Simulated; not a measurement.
Cl, configuration [He] 2s2 2p5.75 3s2 3p5 4p0.25 (fractional occupations, a model configuration).

Method: non-relativistic Kohn-Sham, B86b exchange with PBE correlation, spin-polarised, spherical densities, point nucleus; open shells are filled with parallel spins first; computed with a radial shooting solver on a logarithmic mesh with Libxc functionals.

Energy parts (hartree):
total: -458.34751
kinetic: 457.79302
electron-nucleus: -1087.36931
Hartree: 199.06035
exchange-correlation: -27.83157

Orbitals (lengths in bohr, moments of r in powers of bohr):
\begin{tabular}{lrrr}
orbital & occ. & eigenvalue (hartree) & <r^2> \\ \hline
1s up & 1 & -101.1880 & 0.01123 \\
1s down & 1 & -101.1633 & 0.01122 \\
2s up & 1 & -9.53226 & 0.2338 \\
2s down & 1 & -9.49282 & 0.2342 \\
2p up & 3 & -7.37138 & 0.2031 \\
2p down & 2.75 & -7.32514 & 0.2036 \\
3s up & 1 & -0.87066 & 2.629 \\
3s down & 1 & -0.83126 & 2.662 \\
3p up & 3 & -0.41880 & 3.683 \\
3p down & 2 & -0.38307 & 3.807 \\
4p up & 0.25 & -0.02149 & 148.4 \\
\end{tabular}

The highest occupied level is 4p up at -0.585 eV. Spin moment in Bohr magnetons: 1.5. The spin density at the nucleus is -0.0397 e/bohr^3 (1s -0.4546, 2s 0.3277, 3s 0.0872), a Fermi contact field of -2.08 T. Summed over all electrons, <r^2> = 62.71 bohr^2, which gives a Langevin (diamagnetic) susceptibility term of -49.7 x 10^-6 cm^3/mol. Virial ratio -V/T = 2.00121. The density falls to 0.001 e/bohr^3 at r = 3.79 bohr.

Empty levels of this run are not shown, since the potential may be unsettled where no density lies.

Time and hardware: the calculation behind this needed 0.28 s on one thread (processor not recorded).
